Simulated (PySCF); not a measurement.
Te(Et)(SMe) (C3H8STe), SMILES CC[Te]SC.

Geometry: PBE-D3(BJ)/def2-SVP. The def2 effective core potentials stand for the cores of Te; spin–orbit coupling is left out. The values are those of a single conformer.

Two levels are set side by side: PBE/def2-TZVP (PySCF) and CAM-B3LYP/def2-TZVP (PySCF). Same geometry, gas phase. Differences are taken from unrounded values.

```tsv
quantity	CAM-B3LYP
orbital gap (eV)	6.97
highest occupied level (eV)	-7.35
lowest empty level (eV)	-0.39
dipole moment (D)	1.89
mean polarisability (bohr³)	97.7
```

Q: What does PBE give, and how far is it from CAM-B3LYP? (Estimate from the structure and the level; the computed values follow.)

A: 
```
quantity                       PBE  PBE minus CAM-B3LYP
---------------------------  -----  -------------------
orbital gap (eV)              2.87                -4.10
highest occupied level (eV)  -5.08                 2.27
lowest empty level (eV)      -2.22                -1.83
dipole moment (D)             1.84                -0.05
mean polarisability (bohr³)  101.4                  3.7
```

PBE's occupied levels lie high since its potential decays too fast outside the molecule; exact exchange lowers them and widens the gap. Loosely held outer electrons make PBE densities more polarisable. Differences between two approximate levels are no errors against the true value.

Rough cost on one machine, each run with all the roots and properties that it gave: CAM-B3LYP against PBE within a factor of 2.
